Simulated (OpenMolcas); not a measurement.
**Yb4+: from CASSCF to CASPT2**

```
Program             : OpenMolcas 26.06
Basis               : ANO-R2 [8s6p4d3f1g]
Scalar Hamiltonian  : X2C, finite nucleus
Active space        : 12 electrons in 7 orbitals (4f)
State averaging     : 2S+1 = 3 even, 21 roots (18 in the spin-orbit step); 2S+1 = 1 even, 28 roots (9 in the spin-orbit step)
Spin-orbit coupling : state interaction with AMFI integrals over the reference wave functions, term energies averaged over their components
```

Methods on the same reference wave functions:
A. CASSCF
B. SS-CASPT2, IPEA 0.25 Eh, imaginary shift 0.1 Eh (closed shells correlated: 5s 5p)

Energies in cm-1 above 4f12 3H6, the measured ground level; measured values from the list in Tchang-Brillet, Wyart, Meftah and Ait Mammar, Atoms 6, 52 (2018).

| Level | A | B | Measured |
| --- | --- | --- | --- |
| 4f12 3H6 | 0.0 | 0.0 | 0.0 |
| 4f12 3F4 [55 %] | 6976 | 6120 |  |
| 4f12 3H5 | 9340 | 9340 | 9580 |
| 4f12 3H4 [57 %] | 14844 | 14390 | 14405 |
| 4f12 3F3 | 17945 | 16570 | 16372 |
| 4f12 3F2 | 22615 | 21240 | 16877 |

Deviations, from unrounded energies. A percentage is the sum of absolute deviations over the sum of measured energies, with the sign that they share, or ± where signs differ.

```csv
Against measurement,Levels,A,B
mean absolute deviation (cm-1),4,2000,1200
fine structure of the ground term (%),2,±2.8,-1.0
other terms of the ground configuration (%),2,+22.0,+13.7
```

B lies closest to measurement on these levels. The largest miss of B in the table is 4f12 3F2, by +4400 cm-1. The ranking rests on the paired levels alone, and a cruder setting can come out closer through cancelling errors.

The lowest spin-free term lies below A's lowest term by 0.850 hartree in B.

The pairing of one computed level and its measured partner. Energies are in cm-1, with the miss, computed minus measured, in parentheses; the term weight is the lowest over the columns.

| Level | Measured | A | B | Term weight % | Paired by | Pair |
| --- | --- | --- | --- | --- | --- | --- |
| 4f12 3F2 | 16877 | 22615 (+5738) | 21240 (+4363) | 100 | name (listed term from a fit) | firm |

"Name" means that the configuration has one term of that name, and list and calculation one level of it with that J. This measured value was read from a digital text, not a scan. The spin-orbit step lacks a higher 1D term of 4f12, which would mix with 4f12 3F2 and lower it. The pairing is firm, so the calculation misses by this amount.

Term energies are means over components that CASPT2 splits; among the terms shown or strongly mixed into the levels shown the widest spread is 370 cm-1 (4f12 1G, B). Some high roots are left out of the spin-orbit mixing, which shifts the levels that they would mix with. Without dynamic correlation the higher terms of the ground configuration tend to stand too high (concerns A). Some firmly paired levels miss their measured energy by over 15 % even with CASPT2 (concerns B). Computed and measured levels are paired by configuration, term and J, however far they differ. A level stays unpaired where the measured list used here lacks it, where its name finds no single partner or where under 55 % of it is one term. A level without a partner can miss by more than the paired ones, and the real levels can be mixed otherwise than the computed ones. Levels of configurations outside the active space are missing. Levels that lie high or do not pair safely by name in every column are left out.

The term weight is that of the spin-free term in the level, not the purity of its configuration. A share in square brackets marks a mixed level and gives the weight of the term that names it, the lowest over the columns.

Time and hardware: of two timed runs behind this, the shorter took 8.3 s of wall time and the longer 9.7 s, on one thread (processor not recorded). Launch command: `OMP_NUM_THREADS=1 MOLCAS_MEM=2252 MOLCAS_PROJECT=a pymolcas a.inp > a.log`.
